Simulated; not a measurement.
Values are calculated unless marked as measured or tabulated.
The holmium ion Ho+, configuration [Xe] 4f11 6s1 (the NIST ground configuration).

Level of theory: Dirac Kohn-Sham, PBE, spin-unpolarised, spherical densities, point nucleus; open shells fill j = l - 1/2 first (a radial shooting solver on a logarithmic mesh with Libxc functionals).

Energy parts (eV):
| part | energy |
|---|---|
| total | -343632.81 |
| kinetic | 378175.11 |
| electron-nucleus | -848444.01 |
| Hartree | 134028.48 |
| exchange-correlation | -7392.39 |

Orbitals (lengths in bohr, moments of r in powers of bohr; <r^-3> diverges for s and p1/2):
orbital,occ.,eigenvalue (eV),<r^4>,<r^-3>,<r^2>,<1/r>,small-component weight
1s1/2,2,-55443.25,9.251e-07,-,0.0005880,76.08,6.28e-02
2s1/2,2,-9273.662,0.0001440,-,0.009108,18.26,1.40e-02
2p1/2,2,-8825.946,0.00008842,-,0.006581,18.23,1.40e-02
2p3/2,4,-7968.955,0.0001195,11590,0.007804,15.88,1.29e-02
3s1/2,2,-2075.984,0.005495,-,0.06027,6.676,4.48e-03
3p1/2,2,-1880.287,0.004948,-,0.05588,6.590,4.43e-03
3p3/2,4,-1701.285,0.006194,2509,0.06277,5.993,4.11e-03
3d3/2,4,-1366.135,0.004386,425.8,0.04961,5.876,3.99e-03
3d5/2,6,-1327.030,0.004700,373.8,0.05152,5.730,3.90e-03
4s1/2,2,-415.1564,0.1347,-,0.3041,2.791,1.44e-03
4p1/2,2,-337.4818,0.1519,-,0.3183,2.682,1.36e-03
4p3/2,4,-297.3539,0.1906,563.0,0.3565,2.476,1.24e-03
4d3/2,4,-169.5873,0.2682,81.55,0.4048,2.254,1.06e-03
4d5/2,6,-162.3092,0.2891,70.39,0.4200,2.204,1.03e-03
5s1/2,2,-56.8256,5.082,-,1.840,1.043,2.90e-04
5p1/2,2,-35.9623,8.920,-,2.375,0.9131,2.26e-04
5p3/2,4,-30.9517,12.04,68.72,2.750,0.8397,1.96e-04
4f5/2,6,-10.0978,3.405,10.01,0.9736,1.613,6.03e-04
4f7/2,5,-9.1222,4.036,9.541,1.034,1.585,5.87e-04
6s1/2,1,-8.9478,351.0,-,15.21,0.3420,3.52e-05

The highest occupied level is 6s1/2 at -8.948 eV. Summed over all electrons, <r^2> = 53.52 bohr^2, which gives a Langevin (diamagnetic) susceptibility term of -42.4 x 10^-6 cm^3/mol. The density falls to 0.001 e/bohr^3 at r = 4.40 bohr.

The run behind this took 0.17 s of wall time on one thread (processor not recorded).
